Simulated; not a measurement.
CH₃OS, charge -1, singlet, geometry from GFN2-xTB (a state made from the parent by changing its charge) (a gas-phase anion, which may not be bound at this level); MP2/aug-cc-pVDZ.

Here is a job for the program.
Input:
```yaml
crystal:
  periodic: [false, false, false]
  atoms:
    - {symbol: C, position_ang: [-1.42861243, 0.33096091, 0.08648613]}
    - {symbol: S, position_ang: [0.21770956, -0.49266855, -0.16966695]}
    - {symbol: O, position_ang: [1.29026611, 0.55739148, 0.22489772]}
    - {symbol: H, position_ang: [-1.54065635, 0.62062658, 1.13092353]}
    - {symbol: H, position_ang: [-2.18846385, -0.39716180, -0.18745496]}
    - {symbol: H, position_ang: [-1.50468712, 1.21433476, -0.54689589]}
basis:
  gaussian:
    orbitals: aug-cc-pVDZ
total_charge: -1
magnetization: {spin_polarized: false}
correlation: {method: mp2}
```

### Question
What does the program print? Leave out banner, timings and long lists.

### Answer

```
Functional definition: HF
988 factors; integrals over basis functions are off by at most 9.5e-4 eV
mean field evaluation 1: about -13929.6931 eV, gradient 2.5e1 eV
mean field evaluation 2: about -13929.7726 eV, gradient 2.6e1 eV
mean field evaluation 4: about -13931.5051 eV, gradient 4.4e0 eV
mean field evaluation 8: about -13931.5621 eV, gradient 2.3e-1 eV
mean field -13931.56244402 eV, -511.9754766657 hartree, gradient 3.2e-6 eV, S^2 0.000000; 0 other end points of the search recorded, 0 dependent functions left out
7 core orbitals not correlated
reference -13931.56244402 eV, -511.9754766657 hartree; 10, 10 occupied and 83, 83 virtual orbitals, 988 factors
second order -13.99885766 eV of doubles, -0.00000000 eV of singles
Total energy: -13945.56130168 eV, -512.4899251959 hartree
```
